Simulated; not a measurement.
Nudged elastic band run: CH$_{6}$ClGa

Input file:

```yaml
crystal:
  periodic: [false, false, false]
  atoms:
    - { symbol: Ga, position_ang: [0.004715, 0.043116, 0.243332] }
    - { symbol: C, position_ang: [0.037099, 0.302473, 2.208969] }
    - { symbol: H, position_ang: [-0.901338, -0.001422, 2.680793] }
    - { symbol: H, position_ang: [0.864312, -0.233534, 2.682207] }
    - { symbol: H, position_ang: [0.17591, 1.361923, 2.444698] }
    - { symbol: H, position_ang: [1.359047, -0.099634, -0.550662] }
    - { symbol: H, position_ang: [-1.34377, 0.238933, -0.549631] }
    - { symbol: Cl, position_ang: [-0.340514, -2.728037, 0.617914] }
    - { symbol: H, position_ang: [-0.359663, -2.585718, 1.906681] }
basis:
  gaussian: { orbitals: def2-mTZVP }
hamiltonian:
  xc: pbe0
  dispersion: d4
neb:
  order_check: false
  images: 5
  f_tol: 0.03
  max_iterations: 60
  final_atoms:
    - { symbol: Ga, position_ang: [-0.07902058, -0.60429686, -0.43426203] }
    - { symbol: C, position_ang: [-0.01787059, -0.08786343, 2.68895946] }
    - { symbol: H, position_ang: [-0.90308695, 0.14532348, 3.27840315] }
    - { symbol: H, position_ang: [0.86386728, -0.10777828, 3.32749988] }
    - { symbol: H, position_ang: [0.1160882, 0.69225199, 1.93572896] }
    - { symbol: H, position_ang: [1.40108645, -0.123549, -0.52362377] }
    - { symbol: H, position_ang: [-1.40491408, 0.21158873, -0.51149373] }
    - { symbol: Cl, position_ang: [-0.334631, -2.75172866, -0.31792829] }
    - { symbol: H, position_ang: [-0.14572073, -1.07584796, 2.24101738] }
  initial_path:
    images:
      - { positions_ang: [[0.004715, 0.043116, 0.243332], [0.037099, 0.302473, 2.208969], [-0.901338, -0.001422, 2.680793], [0.864312, -0.233534, 2.682207], [0.17591, 1.361923, 2.444698], [1.359047, -0.099634, -0.550662], [-1.34377, 0.238933, -0.549631], [-0.340514, -2.728037, 0.617914], [-0.359663, -2.585718, 1.906681]] }
      - { positions_ang: [[0.00349515, 0.02121554, 0.15992307], [0.0260792, 0.20736814, 2.24690077], [-0.93326122, -0.09396124, 2.68708002], [0.83200629, -0.38655405, 2.68962101], [0.19835838, 1.25530482, 2.52164107], [1.35923774, -0.08142055, -0.63156388], [-1.3490197, 0.15030289, -0.62981809], [-0.34001055, -2.61694679, 0.69028508], [-0.30108729, -2.15720878, 1.95023196]] }
      - { positions_ang: [[0.0022753, -0.00068493, 0.07651413], [0.01505941, 0.11226329, 2.28483253], [-0.96518443, -0.18650047, 2.69336703], [0.79970059, -0.53957409, 2.69703502], [0.22080677, 1.14868665, 2.59858413], [1.35942848, -0.06320709, -0.71246575], [-1.35426941, 0.06167278, -0.71000518], [-0.33950711, -2.50585658, 0.76265616], [-0.24251158, -1.72869956, 1.99378292]] }
      - { positions_ang: [[0.00105544, -0.02258539, -0.0068948], [0.00403961, 0.01715843, 2.3227643], [-0.99710765, -0.27903971, 2.69965405], [0.76739488, -0.69259414, 2.70444903], [0.24325515, 1.04206847, 2.6755272], [1.35961921, -0.04499364, -0.79336763], [-1.35951911, -0.02695732, -0.79019226], [-0.33900366, -2.39476636, 0.83502723], [-0.18393588, -1.30019033, 2.03733388]] }
      - { positions_ang: [[-0.02563656, -0.21648921, -0.14935054], [-0.00326379, -0.01784886, 2.44482935], [-0.96576742, -0.13758531, 2.89257042], [0.79955235, -0.49765552, 2.91213265], [0.20086617, 0.92546298, 2.42892779], [1.37344162, -0.07117876, -0.70345301], [-1.37465077, 0.05255803, -0.69729275], [-0.33754611, -2.5137538, 0.45070873], [-0.17119749, -1.22540954, 2.10522838]] }
      - { positions_ang: [[-0.05232857, -0.41039304, -0.29180629], [-0.01056719, -0.05285614, 2.5668944], [-0.93442719, 0.00386909, 3.08548678], [0.83170982, -0.3027169, 3.11981626], [0.15847718, 0.80885748, 2.18232838], [1.38726403, -0.09736388, -0.61353839], [-1.38978242, 0.13207338, -0.60439324], [-0.33608855, -2.63274123, 0.06639022], [-0.15845911, -1.15062875, 2.17312288]] }
      - { positions_ang: [[-0.07902058, -0.60429686, -0.43426203], [-0.01787059, -0.08786343, 2.68895946], [-0.90308695, 0.14532348, 3.27840315], [0.86386728, -0.10777828, 3.32749988], [0.1160882, 0.69225199, 1.93572896], [1.40108645, -0.123549, -0.52362377], [-1.40491408, 0.21158873, -0.51149373], [-0.334631, -2.75172866, -0.31792829], [-0.14572073, -1.07584796, 2.24101738]] }
```

Launched with:

```bash
$ dft run input.yaml --threads 2 --pin off --max-ram 3072MiB --backend cpu --events-out ev --progress --plain --runs-dir out
```

Output, in part (warnings, iteration lines, the closing report on the highest movable image, with atoms numbered from 0):

```
NEB end point (image 0): max|allowed force component| = 2.708e-2 eV/Å (the criterion of neb.relax_end_points is 1.000e-2)
NEB end point (image 6): max|allowed force component| = 8.718e-3 eV/Å (the criterion of neb.relax_end_points is 1.000e-2)
NEB iter   1: max|band force component| = 8.089e0 eV/Å  barrier→ = 1.6302 eV  barrier← = 3.2071 eV  Δτ_max = 0.2000 Å  (174 SCF iters)
NEB iter   2: max|band force component| = 2.844e0 eV/Å  barrier→ = 0.9862 eV  barrier← = 2.5631 eV  Δτ_max = 0.2000 Å  (137 SCF iters)
NEB iter   3: max|band force component| = 1.483e0 eV/Å  barrier→ = 0.5024 eV  barrier← = 2.0793 eV  Δτ_max = 0.2000 Å  (138 SCF iters)
NEB iter   4: max|band force component| = 9.447e-1 eV/Å  barrier→ = 0.2344 eV  barrier← = 1.8113 eV  Δτ_max = 0.1131 Å  (137 SCF iters)
NEB iter   5: max|band force component| = 3.349e-1 eV/Å  barrier→ = 0.2287 eV  barrier← = 1.8056 eV  CI = image 2  Δτ_max = 0.2000 Å  (139 SCF iters)
NEB iter   6: max|band force component| = 1.380e0 eV/Å  barrier→ = 0.3382 eV  barrier← = 1.9151 eV  CI = image 2  Δτ_max = 0.0994 Å  (137 SCF iters)
NEB iter   7: max|band force component| = 7.458e-1 eV/Å  barrier→ = 0.3379 eV  barrier← = 1.9148 eV  CI = image 2  Δτ_max = 0.0496 Å  (139 SCF iters)
NEB iter   8: max|band force component| = 1.456e-1 eV/Å  barrier→ = 0.3307 eV  barrier← = 1.9076 eV  CI = image 2  Δτ_max = 0.0090 Å  (121 SCF iters)
NEB iter   9: max|band force component| = 6.185e-2 eV/Å  barrier→ = 0.3303 eV  barrier← = 1.9072 eV  CI = image 2  Δτ_max = 0.0134 Å  (111 SCF iters)
NEB iter  10: max|band force component| = 2.363e-2 eV/Å  barrier→ = 0.3301 eV  barrier← = 1.9070 eV  CI = image 2  Δτ_max = 0.0000 Å  (240 SCF iters)
Total energy: -66022.89134904 eV, -2426.2965051540 hartree
Atom 0 at    -0.042357    -0.175480     0.160173 Å, force     0.004643     0.008483    -0.001253 eV/Å
Atom 1 at    -0.026292    -0.019658     2.244461 Å, force     0.004828    -0.000038     0.000338 eV/Å
Atom 2 at    -1.000701    -0.046888     2.732651 Å, force    -0.000067     0.005326     0.000955 eV/Å
Atom 3 at     0.718715    -0.487122     2.894522 Å, force     0.005199    -0.001867    -0.005709 eV/Å
Atom 4 at     0.279338     1.036294     2.212825 Å, force    -0.011067     0.000304    -0.000186 eV/Å
Atom 5 at     1.378803    -0.081307    -0.476474 Å, force    -0.004209    -0.002289     0.003643 eV/Å
Atom 6 at    -1.431422     0.200155    -0.441409 Å, force     0.003045    -0.000044    -0.000410 eV/Å
Atom 7 at    -0.260247    -2.654410     0.746107 Å, force    -0.001161     0.001628     0.003071 eV/Å
Atom 8 at    -0.120040    -1.473482     1.611445 Å, force    -0.001211    -0.011504    -0.000451 eV/Å
Dipole moment:     0.044735     0.354930     0.251722 e Å
```

It converged. A vibrational analysis at the climbing image gives one clearly imaginary mode, 756i cm⁻¹: a first-order saddle point. The orbitals stay closed-shell, which can raise the energy where a bond breaks towards radicals; this wasn't checked here.

Final band (atoms are numbered from 1 in the order of the input):

| image | path coordinate (Å) | energy (kcal/mol) | Ga1–C2 (Å) | Cl8–H9 (Å) | Ga1–Cl8 (Å) |
| --- | --- | --- | --- | --- | --- |
| 0 | 0.00 | 0.0 | 1.98 | 1.30 | 2.82 |
| 1 | 0.71 | 1.9 | 2.00 | 1.30 | 2.78 |
| 2 | 1.43 | 7.6 | 2.09 | 1.47 | 2.56 |
| 3 | 1.96 | -12.9 | 2.31 | 1.92 | 2.35 |
| 4 | 2.49 | -31.5 | 2.66 | 2.32 | 2.21 |
| 5 | 3.03 | -35.9 | 2.93 | 2.74 | 2.17 |
| 6 | 3.56 | -36.4 | 3.17 | 3.06 | 2.17 |

Run time: 93 s on 2 threads of Intel(R) Xeon(R) Platinum 8488C (Sapphire Rapids), with other jobs on the host, peak memory 0.22 GiB.
